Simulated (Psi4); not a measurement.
H4Al2Cl4N2, singlet, geometry from GFN2-xTB (such geometries of metal compounds can be far from the true shape); WB97X/pcseg-1 in Psi4.

Input for Psi4:
```
memory 2 GB

molecule mol {
0 1
  Al    1.403608   -0.050997   -0.003511
  Al   -1.403457    0.051113    0.020575
  N     0.050925    1.390021    0.042111
  H     0.067377    2.029498   -0.751440
  H     0.079508    1.979804    0.872981
  Cl    2.369817   -0.073365    1.780200
  Cl    2.225934   -0.094072   -1.856412
  N    -0.050006   -1.389312    0.061930
  H    -0.080389   -2.039535   -0.722424
  H    -0.063846   -1.967721    0.901130
  Cl   -2.338028    0.097887    1.820595
  Cl   -2.258372    0.069049   -1.817935
}

set basis pcseg-1
set reference rks

energy('wb97x')
print_variables()
```

Output, abridged:

```
   => Loading Basis Set <=

    Name: PCSEG-1
    Role: ORBITAL
    Keyword: BASIS

         ---------------------------------------------------------
                                   SCF
               by Justin Turney, Rob Parrish, Andy Simmonett
                          and Daniel G. A. Smith
                              RKS Reference
         ---------------------------------------------------------

  ==> Geometry <==

    Molecular point group: c1
    Full point group: C1

    Geometry (in Angstrom), charge = 0, multiplicity = 1:

       Center              X                  Y                   Z               Mass
    ------------   -----------------  -----------------  -----------------  -----------------
         AL           1.403621640283    -0.050986377588    -0.001952065390    26.981538530000
         AL          -1.403443359717     0.051123622412     0.022133934610    26.981538530000
         N            0.050938640283     1.390031622412     0.043669934610    14.003074004430
         H            0.067390640283     2.029508622412    -0.749881065390     1.007825032230
         H            0.079521640283     1.979814622412     0.874539934610     1.007825032230
         CL           2.369830640283    -0.073354377588     1.781758934610    34.968852682000
         CL           2.225947640283    -0.094061377588    -1.854853065390    34.968852682000
         N           -0.049992359717    -1.389301377588     0.063488934610    14.003074004430
         H           -0.080375359717    -2.039524377588    -0.720865065390     1.007825032230
         H           -0.063832359717    -1.967710377588     0.902688934610     1.007825032230
         CL          -2.338014359717     0.097897622412     1.822153934610    34.968852682000
         CL          -2.258358359717     0.069059622412    -1.816376065390    34.968852682000

  Running in c1 symmetry.

  Rotational constants: A =      0.03145  B =      0.01838  C =      0.01285 [cm^-1]
  Rotational constants: A =    942.96472  B =    551.13692  C =    385.14784 [MHz]
  Nuclear repulsion =  922.031854594495599

  Charge       = 0
  Multiplicity = 1
  Electrons    = 112
  Nalpha       = 56
  Nbeta        = 56

  ==> Algorithm <==

  SCF Algorithm Type is DF.
  DIIS enabled.
  MOM disabled.
  Fractional occupation disabled.
  Guess Type is SAD.
  Energy threshold   = 1.00e-06
  Density threshold  = 1.00e-06
  Integral threshold = 1.00e-12

  ==> Primary Basis <==

  Basis Set: PCSEG-1
    Blend: PCSEG-1
    Number of shells: 72
    Number of basis functions: 156
    Number of Cartesian functions: 164
    Spherical Harmonics?: true
    Max angular momentum: 2

  ==> DFT Potential <==

   => LibXC <=

    Version 7.1.2
    S. Lehtola, C. Steigemann, M. J. T. Oliveira, and M. A. L. Marques,  SoftwareX 7, 1–5 (2018) (10.1016/j.softx.2017.11.002)

   => Composite Functional: WB97X <=

    wB97X Hyb-GGA Exchange-Correlation Functional

    J.-D. Chai and M. Head-Gordon,  J. Chem. Phys. 128, 084106 (2008) (10.1063/1.2834918)

    Deriv               =              1
    GGA                 =           TRUE
    Meta                =          FALSE

    Exchange Hybrid     =           TRUE
    MP2 Hybrid          =          FALSE

   => Exchange-Correlation Functionals <=

    1.0000   wB97X range-separated functional

   => Exact (HF) Exchange <=

    0.8423            HF,LR [omega = 0.3000]
    0.1577               HF

   => LibXC Density Thresholds  <==

    XC_HYB_GGA_XC_WB97X:  1.00E-14

   => Molecular Quadrature <=

    Radial Scheme          =       TREUTLER
    Pruning Scheme         =           NONE
    Nuclear Scheme         =       TREUTLER

    Blocking Scheme        =         OCTREE
    BS radius alpha        =              1
    Pruning alpha          =              1
    Radial Points          =             75
    Spherical Points       =            302
    Total Points           =         253036
    Total Blocks           =           1970
    Max Points             =            256
    Max Functions          =            138
    Weights Tolerance      =       1.00E-15

   => Loading Basis Set <=

    Name: (PCSEG-1 AUX)
    Role: JKFIT
    Keyword: DF_BASIS_SCF

  ==> Integral Setup <==

  SCF_SUBTYPE=INCORE selected. In-core MEM_DF algorithm will be used.
  Using in-core AOs.

  ==> MemDFJK: Density-Fitted J/K Matrices <==

    J tasked:                   Yes
    K tasked:                   Yes
    wK tasked:                  Yes
    Omega:                3.000E-01
    Algorithm:                 Core
    Schwarz Cutoff:           1E-12
    Mask sparsity (%):       7.7745
    Fitting Condition:        1E-10

   => Auxiliary Basis Set <=

  Basis Set: (PCSEG-1 AUX)
    Blend: DEF2-UNIVERSAL-JKFIT
    Number of shells: 302
    Number of basis functions: 994
    Number of Cartesian functions: 1196
    Spherical Harmonics?: true
    Max angular momentum: 4

  Minimum eigenvalue in the overlap matrix is 5.4786930484E-03.
  Reciprocal condition number of the overlap matrix is 8.7970821606E-04.
    Using symmetric orthogonalization.

  ==> Pre-Iterations <==

  SCF Guess: Superposition of Atomic Densities via on-the-fly atomic UHF (no occupation information).

   -------------------------
    Irrep   Nso     Nmo
   -------------------------
     A        156     156
   -------------------------
    Total     156     156
   -------------------------

  ==> Iterations <==

                           Total Energy        Delta E     RMS |[F,P]|

   @DF-RKS iter SAD: -2437.41809744485909   -2.43742e+03   0.00000e+00
   @DF-RKS iter   1: -2437.51628466434931   -9.81872e-02   5.76568e-03 DIIS/ADIIS
   @DF-RKS iter   2: -2437.61594977456116   -9.96651e-02   5.03236e-03 DIIS/ADIIS
   @DF-RKS iter   3: -2437.87943513190157   -2.63485e-01   4.11410e-04 DIIS/ADIIS
   @DF-RKS iter   4: -2437.88174242913556   -2.30730e-03   1.24335e-04 DIIS/ADIIS
   @DF-RKS iter   5: -2437.88198200743591   -2.39578e-04   1.85069e-05 DIIS
   @DF-RKS iter   6: -2437.88198787255442   -5.86512e-06   5.73202e-06 DIIS
   @DF-RKS iter   7: -2437.88198845968373   -5.87129e-07   9.63166e-07 DIIS
  Energy and wave function converged.

  ==> Post-Iterations <==

   Electrons on quadrature grid:
      Ntotal   =  111.9999612476 ; deviation = -3.875e-05

    Orbital Energies [Eh]
    ---------------------

    Doubly Occupied:

[...]
    Virtual:

[...]
     156A      3.453352

    Final Occupation by Irrep:
              A
    DOCC [    56 ]
    NA   [    56 ]
    NB   [    56 ]

  @DF-RKS Final Energy: -2437.88198845968373

   => Energetics <=

    Nuclear Repulsion Energy =            922.0318545944955986
    One-Electron Energy =               -5208.2225216110291512
    Two-Electron Energy =                1973.7120866884306452
    DFT Exchange-Correlation Energy =    -125.4034081315807754
    Empirical Dispersion Energy =           0.0000000000000000
    VV10 Nonlocal Energy =                  0.0000000000000000
    Total Energy =                      -2437.8819884596837255

Computation Completed

Properties will be evaluated at   0.000000,   0.000000,   0.000000 [a0]

Properties computed using the SCF density matrix

 Multipole Moments:

 ------------------------------------------------------------------------------------
     Multipole            Electronic (a.u.)      Nuclear  (a.u.)        Total (a.u.)
 ------------------------------------------------------------------------------------

 L = 1.  Multiply by 2.5417464519 to convert [e a0] to [Debye]
 Dipole X            :         -0.0022447            0.0029115            0.0006668
 Dipole Y            :         -0.0017341            0.0022482            0.0005142
 Dipole Z            :         -0.2543055            0.3299134            0.0756080
 Magnitude           :                                                    0.0756127

 ------------------------------------------------------------------------------------

  Variable Map:
  ----------------------------------------------------------------------------
[...]
  Array Variable Map:
  ----------------------------------------------------------------------------
[...]
[...]
```
